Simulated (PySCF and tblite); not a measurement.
Computed ¹H and ¹³C shifts (ppm) of 4 molecules with 5 carbons each, averaged over conformers at 298.15 K: GIAO PBE0/pcSseg-1 on GFN2-xTB geometries, unscaled, against TMS (¹H), TMS (¹³C) at the same level; H on other atoms than carbon is left out (PySCF, tblite).

P. ¹H: 4.18 (1H), 3.47 (1H), 3.39 (1H), 1.92 (1H), 1.66 (1H), 1.56 (1H), 1.45 (1H), 1.40 (1H), 1.35 (1H) ¹³C: 73.7 (1C), 72.0 (1C), 33.2 (1C), 30.5 (1C), 28.9 (1C)
Q. ¹H: 2.23 (1H), 1.82 (1H), 1.46 (1H), 1.04 (1H), 1.02 (1H), 1.01 (1H), 1.00 (1H), 0.80 (1H), 0.61 (1H) ¹³C: 35.8 (1C), 30.9 (1C), 22.9 (1C), 13.8 (1C), 11.2 (1C)
R. ¹H: 6.11 (1H), 5.44 (1H), 5.34 (1H), 2.20 (2H), 1.49 (2H), 0.78 (2H) ¹³C: 147.8 (1C), 122.6 (1C), 42.8 (1C), 30.6 (1C), 10.3 (1C)
S. ¹H: 0.22 (2H), 0.15 (2H), 0.15 (6H), -0.09 (1H), -0.37 (1H) ¹³C: 5.8 (2C), -0.2 (2C), -2.2 (1C)

The molecules:
1. C₅H₁₂OSi, SMILES [SiH3][C@@H]1CCCCO1
2. C5H12Si, SMILES C=CCCC[SiH3]
3. C5H14Si2, SMILES [SiH3][C@@H]1CCC[SiH2]C1
4. C5H15ClSi3, SMILES C[Si@@H]1C[Si@H](C)C[Si@@H](Cl)C1

Question: Which spectrum belongs to which molecule?

Answer: P is 1; Q is 3; R is 2; S is 4.

Assigned:
1. [SiH3:1][C@@H:2]1[CH2:3][CH2:4][CH2:5][CH2:6][O:7]1: ¹³C: 73.7 (C6), 72.0 (C2), 33.2 (C3), 30.5 (C5), 28.9 (C4) ppm.
2. [CH2:1]=[CH:2][CH2:3][CH2:4][CH2:5][SiH3:6]: ¹³C: 147.8 (C2), 122.6 (C1), 42.8 (C3), 30.6 (C4), 10.3 (C5) ppm.
3. [SiH3:1][C@@H:2]1[CH2:3][CH2:4][CH2:5][SiH2:6][CH2:7]1: ¹³C: 35.8 (C3), 30.9 (C4), 22.9 (C2), 13.8 (C7), 11.2 (C5) ppm.
4. [CH3:1][Si@H:2]1[CH2:3][Si@@H:4]([CH3:5])[CH2:6][Si@H:7]([Cl:8])[CH2:9]1: ¹³C: 5.8 (C6/C9), -0.2 (C1/C5), -2.2 (C3) ppm.

Unscaled shifts at such levels can be off by 15 ppm or more for ¹³C and 0.8 ppm for ¹H.

For scale, the study of [SiH3][C@@H]1CCCCO1 took 110 s on 1 thread of Arm Neoverse N1, shared host (rough), launched as `OMP_NUM_THREADS=1 python ens_run.py task.json out`.
